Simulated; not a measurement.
Values are calculated unless marked as measured or tabulated.
Q: Neutral meitnerium: order these configurations by energy. Code: a radial shooting solver on a logarithmic mesh with Libxc functionals. Model: scalar-relativistic Kohn-Sham, LDA (Slater exchange, Perdew-Wang correlation), spin-polarised, spherical densities, finite nucleus; Fermi nuclear charge, rms radius of each element as measured or else 0.836 A^(1/3) + 0.57 fm. Open shells are filled with parallel spins first. [Rn] 5f14 6d6 7s2 7p1; [Rn] 5f14 6d7 7s1 7p1; [Rn] 5f14 6d7 7s2; [Rn] 5f14 6d8 7s1.

A: From the lowest, in eV above it: [Rn] 5f14 6d7 7s2 0.000; [Rn] 5f14 6d8 7s1 2.501; [Rn] 5f14 6d6 7s2 7p1 4.545; [Rn] 5f14 6d7 7s1 7p1 6.259.

Time and hardware: 4 timed runs behind this took 0.49 to 3.9 s of wall time each, on one thread (processor not recorded).
